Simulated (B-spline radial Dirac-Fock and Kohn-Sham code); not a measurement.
The L2-M23M23 Auger spectrum of Np⁵⁺

System: Np⁵⁺ in the configuration [Rn] 5f1 7s1 (an excited configuration).

Calculated with an atomic code on a B-spline grid, using multi-electron Dirac-Fock with separately optimised hole states, Breit and Lamb-shift corrections added in first order. The two-hole levels come from diagonalising the Coulomb interaction among the jj configurations; intensities are independent-particle Coulomb rates. Kinetic energies are from the vacuum level. No correlation. Open outer shells are spectators and are not coupled to the holes.

| kinetic energy (eV) | J | leading jj holes (weight) | leading LS term (weight) | intensity (%) |
| --- | --- | --- | --- | --- |
| 10663.4 | 0 | M2M2 (1.00) | ³P0 (0.66) | 28.5 |
| 11606.4 | 2 | M2M3 (1.00) | ¹D2 (0.68) | 48.2 |
| 11619.0 | 1 | M2M3 (1.00) | ³P1 (1.00) | 22.3 |
| 12524.1 | 0 | M3M3 (1.00) | ¹S0 (0.66) | 0.6 |
| 12549.1 | 2 | M3M3 (1.00) | ³P2 (0.68) | 0.4 |

The strongest line, by its leading LS label ¹D2, lies at 11606.4 eV. The mean weight of the leading component is 1.00 in jj and 0.73 in LS coupling, so jj labels describe these levels better.
